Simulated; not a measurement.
Reaction (substitution at a C–C bond): `CC(C)(C)[CH2][Ga]([F])[F]` + `O[Si]O` → `CC(C)(C)O[Si]O` + `[CH3][Ga]([F])[F]`

Computed with an electronic-structure code on PBE0-D4/def2-TZVP structures; ΔE is electronic, products minus reactants. CBS: MP2 limit from def2 TZ/QZ plus the TZ coupled-cluster correction, frozen cores. This one scheme is used for every species. Functionals use def2-TZVPP. For Ga outer-core shells are correlated without core-valence functions, which leaves a few kJ/mol of doubt a bond. Scalar relativity is left out up to krypton. One conformer a species, not always the lowest.

```csv
species,B2PLYP energy (Eh)
`CC(C)(C)[CH2][Ga]([F])[F]`,-2321.30987
`O[Si]O`,-441.08143
`CC(C)(C)O[Si]O`,-598.22944
`[CH3][Ga]([F])[F]`,-2164.15382
```

**Question.** Work out ΔE.

**Answer.** ΔE = (-598.22944) + (-2164.15382) − (-2321.30987) − (-441.08143) = 0.00804 Eh = +21.1 kJ/mol. CCSD(T)/CBS gives +31.5 kJ/mol.

Largest T1 diagnostic among the species: 0.015.

The D4 term adds +5.6 kJ/mol with B3LYP and +3.0 kJ/mol with PBE0; it sums over pairs of atoms, weighted by their polarisabilities, and B3LYP, whose exchange is more repulsive, gets the larger term. Leaving LDA and LC-ωPBE aside and taking each functional with its dispersion term where it has one, the values, not all of them listed here, spread over 10.0 kJ/mol, from CAM-B3LYP-D4 to PBE-QIDH. LDA lies +5.7 kJ/mol from PBE without D4. From BLYP to BHLYP (50 % exact exchange), in def2-TZVPP and without D4, ΔE moves by +3.7 kJ/mol.

B3LYP here is the variant with VWN-RPA as its local correlation; programs differ in this.

Wall times of runs on species here (5 to 19 atoms): PBE0-D4/def2-TZVPP single point (4 runs), 0.6 to 13 s each on 2 to 4 threads, plus one NVIDIA H100 GPU for 2 of the runs; PBE0-D4/def2-TZVP vibrational analysis (2 runs), 16 to 89 s each on 2 to 4 threads. The processor was AMD EPYC 7R13 (where recorded). Some hosts and some GPUs were shared, and the program was a development build.
